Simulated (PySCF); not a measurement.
Molfile (atoms numbered from 1):
```
C3H8OSi
     RDKit          3D

 13 12  0  0  0  0  0  0  0  0999 V2000
   -0.5016    0.9515    0.9972 C   0  0  0  0  0  0  0  0  0  0  0  0
   -0.5741   -0.0116    0.0685 C   0  0  0  0  0  0  0  0  0  0  0  0
   -1.8417   -0.6320   -0.4166 C   0  0  0  0  0  0  0  0  0  0  0  0
    0.5076   -0.5455   -0.5545 O   0  0  0  0  0  0  0  0  0  0  0  0
    2.1150   -0.1046   -0.3437 Si  0  0  0  0  0  4  0  0  0  0  0  0
   -1.4099    1.3376    1.4597 H   0  0  0  0  0  0  0  0  0  0  0  0
    0.4502    1.3782    1.3239 H   0  0  0  0  0  0  0  0  0  0  0  0
   -1.8142   -1.7205   -0.2502 H   0  0  0  0  0  0  0  0  0  0  0  0
   -1.9426   -0.4756   -1.5026 H   0  0  0  0  0  0  0  0  0  0  0  0
   -2.7189   -0.2119    0.0906 H   0  0  0  0  0  0  0  0  0  0  0  0
    2.3119    1.3404   -0.6650 H   0  0  0  0  0  0  0  0  0  0  0  0
    2.8787   -0.9570   -1.2917 H   0  0  0  0  0  0  0  0  0  0  0  0
    2.5513   -0.3610    1.0611 H   0  0  0  0  0  0  0  0  0  0  0  0
  1  2  2  0
  2  3  1  0
  2  4  1  0
  4  5  1  0
  1  6  1  0
  1  7  1  0
  3  8  1  0
  3  9  1  0
  3 10  1  0
  5 11  1  0
  5 12  1  0
  5 13  1  0
M  END
```

Geometry: PBE0-D3(BJ)/def2-SVP; GIAO shifts from PySCF, gas phase, non-relativistic, averaged over equivalent atoms.

At PBE0/aug-cc-pVDZ (191 basis functions, 19 s wall time on 1 thread of an Arm Neoverse V1, shared host):
| atoms | δ (ppm) |
| --- | --- |
| C2 | 159.7 |
| C1 | 84.6 |
| C3 | 23.0 |
| O4 | 103.3 |
| Si5 | -30.7 |
| H11/H12/H13 | 5.11 |
| H6 | 4.20 |
| H7 | 4.01 |
| H8/H9/H10 | 1.87 |

Scale: 13C (σref 195.12), 29Si (σref 416.72), 1H (σref 31.39) vs TMS; 17O (σref 335.91) against H2O (reference shieldings calculated alike).

Q: Predict the values at B97-D/pcSseg-2 on the same geometry.

A: 
```
      atoms  δ at B97-D/pcSseg-2  change
         C2                167.3    +7.6
         C1                 86.3    +1.7
         C3                 24.9    +1.9
         O4                121.1   +17.8
        Si5                -46.6   -15.9
H11/H12/H13                 4.91   -0.20
         H6                 4.09   -0.11
         H7                 3.92   -0.09
  H8/H9/H10                 1.88   +0.01
```

Referencing at the same level of theory: 13C (σref 179.03), 29Si (σref 336.56), 1H (σref 31.40) vs TMS; 17O (σref 325.20) against H2O.

The largest change is at O4 (oxygen bonded to C, Si). Cost: 299 basis functions, 54 s wall time on 1 thread of an Arm Neoverse V1, shared host. The order of the carbon signals is the same at both levels.

Experimental scales use liquid or dissolved standards, which lie at an offset from isolated H2O (liquid H2O: subtract about 36 ppm).
